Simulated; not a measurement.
Reaction (redistribution): `F[SiH2]N[SiH2]Cl` + `O[Si@H](Cl)C[Si@@H](O)F` → `F[SiH](F)N[SiH2]Cl` + `O[SiH2]C[SiH](O)Cl`

Isolated molecules relaxed with PBE0-D4/def2-TZVP; ΔE leaves out vibrations. CCSD(T)/CBS is the MP2 limit (def2-TZVPP, def2-QZVPP) plus CCSD(T) − MP2 in def2-TZVPP, frozen cores. Functionals use def2-TZVPP. B3LYP here is the variant with VWN-RPA as its local correlation; programs differ in this. One conformer a species, not always the lowest.

`F[SiH2]N[SiH2]Cl`:

Cartesian coordinates in Å:
```
F 1.994 1.595 -0.235
Si 1.564 0.062 -0.093
N 0.024 -0.119 0.634
Si -1.507 -0.224 -0.135
Cl -2.479 1.587 -0.229
H 1.493 -0.502 -1.457
H 2.588 -0.573 0.764
H -0.001 -0.022 1.641
H -2.394 -1.124 0.631
H -1.281 -0.681 -1.522
```

`O[Si@H](Cl)C[Si@@H](O)F`:

```xyz
13

O     2.648   -0.422    0.351
Si    1.207    0.324    0.526
F     1.075    1.486   -0.584
C    -0.124   -0.913    0.202
Si   -1.733   -0.189   -0.387
O    -1.548    0.647   -1.775
Cl   -2.424    1.032    1.128
H     3.445    0.047    0.603
H     1.111    1.013    1.831
H    -0.300   -1.490    1.116
H     0.237   -1.610   -0.564
H    -2.774   -1.201   -0.646
H    -0.821    1.276   -1.801
```

`F[SiH](F)N[SiH2]Cl`:

Cartesian coordinates in Å:
```
F 2.113 -0.397 1.593
Si 1.195 0.620 0.796
F 0.074 1.155 1.777
N 0.397 -0.157 -0.489
Si -1.290 -0.392 -0.745
Cl -2.006 -2.069 0.203
H 2.059 1.737 0.389
H 0.995 -0.667 -1.126
H -2.026 0.767 -0.206
H -1.511 -0.596 -2.192
```

`O[SiH2]C[SiH](O)Cl`:

Z-matrix (Å, degrees):
```
Si
C 1 1.859
O 1 1.666 2 105.2
H 1 1.489 2 111.8 3 118.9
H 1 1.486 2 111.7 3 -119.6
Si 2 1.861 1 113.7 3 40.5
H 2 1.096 1 109.2 3 -79.9
H 2 1.095 1 108.8 3 162.9
H 3 0.958 1 118.0 2 -176.7
O 6 1.629 2 110.8 1 -57.1
Cl 6 2.067 2 106.8 1 64.4
H 6 1.476 2 113.8 1 -178.1
H 10 0.967 6 113.2 2 40.1
```

```csv
level,ΔE (kJ/mol),difference from CCSD(T)/CBS
PBE-D4,-1.2,1.0
PBE0-D4,-2.3,-0.1
B3LYP-D4,-2.1,0.1
ωB97X-V,-0.8,1.4
ωB97M-V,-1.2,1.0
B2PLYP,-0.5,1.7
PBE,0.6,2.8
r2SCAN,-2.3,-0.1
PBE0,-0.7,1.5
B3LYP,1.0,3.2
MP2/def2-TZVPP,-2.7,-0.5
SCS-MP2/def2-TZVPP,-1.8,0.4
CCSD/def2-TZVPP,-2.4,-0.2
CCSD(T)/def2-TZVPP,-2.8,-0.6
HF/def2-QZVPP,-0.1,2.1
CCSD/CBS(def2),-1.8,0.4
CCSD(T)/CBS,-2.2,0
```

Largest T1 diagnostic among the species: 0.011.

The D4 term adds −3.0 kJ/mol with B3LYP and −1.6 kJ/mol with PBE0; it sums over pairs of atoms, weighted by their polarisabilities, and B3LYP, whose exchange is more repulsive, gets the larger term.

CCSD(T)/CBS has its own doubt, a few kJ/mol and more with outer-core shells, so smaller differences from it don't rank the levels.

Wall times of runs on species here (10 to 13 atoms): PBE-D4/def2-TZVPP single point (4 runs), 2.2 to 6.5 s each on 2 to 4 threads, plus one NVIDIA H100 GPU for 2 of the runs; B3LYP-D4/def2-TZVPP single point (4 runs), 4.1 to 11 s each on 2 to 4 threads, plus one NVIDIA H100 GPU for 2 of the runs; wB97X-V/def2-TZVPP single point (4 runs), 7.5 to 11 s each on 2 to 4 threads, plus one NVIDIA H100 GPU for 2 of the runs; wB97M-V/def2-TZVPP single point (4 runs), 6.5 to 16 s each on 2 to 4 threads, plus one NVIDIA H100 GPU for 2 of the runs; PBE0-D4/def2-TZVP relaxation (4 runs), 25 to 82 s each on 2 to 4 threads, plus one NVIDIA H100 GPU for 2 of the runs; PBE0-D4/def2-TZVP vibrational analysis, 1.9 min on 4 threads. They ran on AMD EPYC 7R13 or Arm Neoverse V1 (where recorded). Some hosts and some GPUs were shared, and the program was a development build.
